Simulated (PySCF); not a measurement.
# Löwdin shares of the frontier orbitals

Species: (Et2Ga-mu-PH2)2, C8H24Ga2P2.
Geometry (PBE0-D3(BJ)/def2-SVP, Å), atoms numbered from 1 in this order:
```xyz
36
C8H24Ga2P2 angstrom
Ga     0.7188   -1.1431   -1.5431
C      0.0492   -2.9461   -2.0365
C      1.0393   -4.0617   -1.7167
C      2.3074   -0.2080   -2.2814
C      2.6085    1.1417   -1.6402
P     -1.1223    0.4783   -1.3667
Ga    -0.9291    0.8294    1.0575
C      0.0137    2.5453    1.3979
C      0.5967    2.6352    2.8045
C     -2.5709    0.1813    1.9683
C     -3.7898    1.0606    1.7085
P      0.7658   -0.9400    0.9141
H     -0.9097   -3.1205   -1.5198
H     -0.1874   -2.9345   -3.1147
H      1.9923   -3.9303   -2.2549
H      0.6520   -5.0585   -1.9885
H      1.2837   -4.0942   -0.6418
H      2.1467   -0.0918   -3.3674
H      3.1720   -0.8865   -2.1775
H      3.4936    1.6315   -2.0803
H      2.8011    1.0485   -0.5584
H      1.7671    1.8460   -1.7519
H     -1.0191    1.6357   -2.1790
H     -2.3788   -0.0106   -1.8059
H      0.8066    2.6708    0.6418
H     -0.7045    3.3651    1.2224
H      1.3174    1.8237    3.0004
H     -0.1852    2.5578    3.5778
H      1.1289    3.5858    2.9798
H     -2.3549    0.1259    3.0495
H     -2.7661   -0.8558    1.6470
H     -3.6321    2.0931    2.0609
H     -4.0241    1.1248    0.6327
H     -4.6962    0.6839    2.2126
H      0.4501   -2.1379    1.6043
H      2.0181   -0.6452    1.5102
```

Computed, not measured: TDDFT wB97X-D/def2-SVPD, vertical, gas phase, core orbitals frozen in the response in PySCF 2.14.0, density-fitted response routines. Relativistic effects, spin–orbit coupling among them, are left out although an element past zinc is present.

Kohn–Sham orbitals with the atoms that hold most of them (Löwdin shares over 4%, at most four atoms; ? is withheld):

```json
{"orbital": "LUMO+2", "ε (eV)": "1.60", "atoms": "Ga1 22%, Ga7 19%, P6 8%, P12 7%"}
{"orbital": "LUMO+1", "ε (eV)": "1.39", "atoms": "Ga1 22%, Ga7 16%, H24 8%, P6 8%"}
{"orbital": "LUMO", "ε (eV)": "?", "atoms": "?"}
{"orbital": "HOMO", "ε (eV)": "-8.27", "atoms": "P12 18%, P6 17%, Ga7 10%, Ga1 10%"}
{"orbital": "HOMO-1", "ε (eV)": "-8.78", "atoms": "?"}
{"orbital": "HOMO-2", "ε (eV)": "-8.84", "atoms": "C2 20%, C4 20%, Ga1 16%, C5 7%"}
{"orbital": "HOMO-3", "ε (eV)": "-9.08", "atoms": "P6 28%, P12 28%, Ga7 11%, Ga1 11%"}
```

(1) Which atoms hold the HOMO-1, and with what shares?

(2) Which atoms hold the LUMO, and with what shares?

(3) What is the LUMO energy, and the HOMO–LUMO gap?

## Answers

(1) C8 (bonded to C, Ga and 2 H) 22%; C10 (bonded to C, Ga and 2 H) 19%; Ga7 (bonded to 2 C and 2 P) 15%; C9 (bonded to C and 3 H) 6%. By element: carbon 47% or more, gallium 15% or more.

(2) P6 (bonded to 2 Ga and 2 H) 19%; P12 (bonded to 2 Ga and 2 H) 19%; Ga1 (bonded to 2 C and 2 P) 12%; Ga7 (bonded to 2 C and 2 P) 11%. By element: phosphorus 38%, gallium 23%.

(3) ε(LUMO) = 1.18 eV; the gap is 9.45 eV (0.3472 hartree).

**Question.** The HOMO–LUMO gap is 9.45 eV. Where does the response calculation put the lowest singlet, and from which orbitals?

**Answer.** S1 is at 5.17 eV (f = 0.0027), 4.28 eV below the gap, made of HOMO→LUMO (80%), HOMO→LUMO+1 (14%). 

Next come S2 at 5.54 eV (f 0.0000), HOMO-3→LUMO (76%), HOMO-3→LUMO+1 (14%); S3 at 6.03 eV (f 0.0017), HOMO→LUMO+3 (80%); S4 at 6.12 eV (f 0.137), HOMO→LUMO+1 (57%), HOMO→LUMO (11%), HOMO→LUMO+4 (9%); S5 at 6.21 eV (f 0.017), HOMO-1→LUMO (67%), HOMO-1→LUMO+1 (9%), HOMO→LUMO+1 (8%).

Löwdin shares depend on the basis, the more so with diffuse functions.

The run took 5.6 min wall, 12 min CPU (grids of density and orbitals included) on 2 threads, Intel Xeon 6975P-C (x86_64), shared host with 192 logical CPUs at a one-minute load of 109, and the process peaked at 4.8 GiB of memory.

One conformer stands for the species.
